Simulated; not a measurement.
Molecule: C2H9OSi2, net charge 0, doublet state. SMILES: [CH2][SiH2]O[SiH2]C
Structure (B3LYP-D3(BJ)/def2-TZVP minimum search):
```xyz
14

C      2.7245     0.8325     0.2622
Si     1.5882    -0.5895     0.0418
O      0.0474    -0.0382     0.0129
Si    -1.5480    -0.3890    -0.1437
C     -2.5288     1.1905    -0.0437
H      3.8018     0.7139     0.3106
H      2.3723     1.8536     0.3542
H      1.7514    -1.5646     1.1519
H      1.8886    -1.3061    -1.2256
H     -1.7749    -1.0611    -1.4476
H     -1.9518    -1.3215     0.9383
H     -2.2399     1.8794    -0.8398
H     -2.3677     1.6889     0.9141
H     -3.5973     0.9849    -0.1439
```
Charge 0, spin multiplicity 2.

Wanted: atomisation energy, in kcal/mol. Terms: valence correlation only; no dispersion term unless named; spin-orbit terms left out; atomisation electronic, to ground-state atoms; 6-31G* and kin with 6d, 5d where marked; non-relativistic; UHF or UKS for open shells. CBS marks a two-point X^-3 extrapolation of the correlation energy; Hartree-Fock from the larger set. First-principles rows: single points at B3LYP-D3(BJ) geometries.

| species | coefficient | E at PBE/6-31G*, Eh | E at PBE/def2-TZVPD, Eh |
|---|---|---|---|
| [CH2][SiH2]O[SiH2]C | -1 | -735.30754 | -735.44814 |
| C atom | +2 | -37.78288 | -37.79605 |
| H atom | +9 | -0.49743 | -0.49962 |
| O atom | +1 | -74.97380 | -75.01069 |
| Si atom | +2 | -289.20204 | -289.22297 |

Coupled cluster is a level with limits of its own, used here on species with T1 under 0.025 (0.045 for open shells) and stable references: CCSD(T)/CBS(cc-pV(T+d)Z,cc-pV(Q+d)Z). Value to compare with, CCSD(T)/CBS(cc-pV(T+d)Z,cc-pV(Q+d)Z): 1203.6 kcal/mol. 1 Eh = 627.5095 kcal/mol.

Task: Compute it at each level from the table, and compare with CCSD(T)/CBS(cc-pV(T+d)Z,cc-pV(Q+d)Z).

Result: 
- PBE/6-31G*: the sum of coefficient times E is 1.88703 Eh, or 1184.13 kcal/mol. Result: 1184.1 kcal/mol. Its difference against CCSD(T)/CBS(cc-pV(T+d)Z,cc-pV(Q+d)Z) is -19.5 kcal/mol.
- PBE/def2-TZVPD: the sum of coefficient times E is 1.90283 Eh, or 1194.04 kcal/mol. Result: 1194.0 kcal/mol. Its difference against CCSD(T)/CBS(cc-pV(T+d)Z,cc-pV(Q+d)Z) is -9.6 kcal/mol.
